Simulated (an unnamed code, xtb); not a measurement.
PBE against CCSD(T) for MgH2, multiplicity 1. Each level is taken at its own relaxed geometries (xtb for GFN2-xTB; the unnamed code for the rest; where no basis is named, def2-TZVP; correlated levels with the program's default frozen cores; DFT functionals carry a dispersion term only where D3 is named; B3LYP without a tag has the VWN-RPA local term).

The structure compared is the lowest at CCSD(T) among those that both levels reach and that pass the checks made (modes over 15 cm⁻¹, clear bonding, no singlet with degenerate open orbitals and, where defined, T1 under 0.022 for singlets or 0.03 for open shells and <S²> within 0.1 of the pure value). Its geometry at CCSD(T):

```xyz
3

Mg     0.0000     0.0000     0.0000
H      1.6993     0.0000     0.0000
H     -1.6993     0.0000     0.0000
```
Charge 0, spin multiplicity 1.

| quantity | GFN2-xTB | BLYP/6-31G* | B3LYP/6-31G* | HF | PBE | MP2 | CCSD(T) | PBE − CCSD(T) |
|---|---|---|---|---|---|---|---|---|
| mean Mg–H bond (Å) | 1.628 | 1.720 | 1.712 | 1.706 | 1.715 | 1.694 | 1.699 | +0.015 |
| highest mode (cm⁻¹) | 1336 | 1589 | 1625 | 1676 | 1596 | 1676 | 1641 | -45 |
| harmonic zero-point energy (kcal/mol) | 4.60 | 5.74 | 5.89 | 6.11 | 5.78 | 6.05 | 5.89 | -0.11 |

The ab initio and DFT runs are restricted. Only some starts were tried; other isomers or loose complexes may lie lower. Modes are matched by rank, not by symmetry. 

CCSD(T) is a level with limits of its own, so these are differences from it and not errors. Differences are taken before rounding.
MP2, CCSD(T): Frozen core orbitals: 1, fewer than the noble-gas cores hold.
Bonds are judged by distance (1.2 times the sum of covalent radii, 1.32 for bridging hydrogen, 1.5 where pieces are held stiffly; atoms across a flat four-ring of two O, N, S or halogen bridges, and doubly bridged s-block atoms, are not joined).
